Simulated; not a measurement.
Charge is removed step by step from the 6p down level of the berkelium ion Bk+, starting from [Hg] 5f9 6p(up 3, down 3) 7s1. Method: scalar-relativistic Kohn-Sham, LDA (Slater exchange, Perdew-Wang correlation), spin-polarised, spherical densities, finite nucleus; open shells are filled with parallel spins first (spin-orbit coupling, left out, can overturn this in heavy ions); Fermi nuclear charge, rms radius 5.82 fm (estimated from 0.836 A^(1/3) + 0.57 fm); computed with a radial shooting solver on a logarithmic mesh with Libxc functionals.

removed (e)  E - E(0) (eV)  eigenvalue (eV)  E minus straight line (eV)
0                    0.000          -29.390                       0.000
0.1                  2.985          -30.422                      -0.479
0.2                  6.074          -31.466                      -0.854
0.3                  9.268          -32.520                      -1.124
0.4                 12.568          -33.584                      -1.288
0.5                 15.975          -34.658                      -1.346
0.6                 19.489          -35.740                      -1.295
0.7                 23.112          -36.831                      -1.136
0.8                 26.845          -37.929                      -0.868
0.9                 30.688          -39.036                      -0.490
1                   34.641          -40.150                       0.000

Removing the whole electron costs 34.641 eV by Delta-SCF, against 29.390 eV from minus the eigenvalue at the starting occupation. Slater's transition state (half an electron removed) gives 34.658 eV. Integrating minus the eigenvalue over the occupation (Janak's theorem) gives 34.695 eV. In this scalar-relativistic scheme the density is built from large components alone, so the theorem holds only approximately. The mean slope of the eigenvalue, de/dn, is 10.8 eV per electron.

Time and hardware: 11 timed runs behind this took 0.48 to 0.5 s of wall time each (median 0.49 s), on one thread (processor not recorded).
